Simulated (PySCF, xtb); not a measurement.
Ga(H)(F)2(OH2) (F2GaH3O), SMILES O.[GaH]([F])[F] (of its parts, which are bonded in the computed structure), neutral, multiplicity 1.

xtb 6.7.1 with GFN2-xTB at its own geometry gives an orbital gap of 7.04 eV and a dipole moment of 4.19 D.

Geometry optimised at B3LYP-D3(BJ)/def2-SVP.

Problem. What does ωB97X/def2-TZVP (PySCF) give? (An estimate is asked for; the answer gives what the named calculation found.)

Solution. gap 13.97 eV (levels -12.11 and 1.86 eV), dipole 2.94 D.
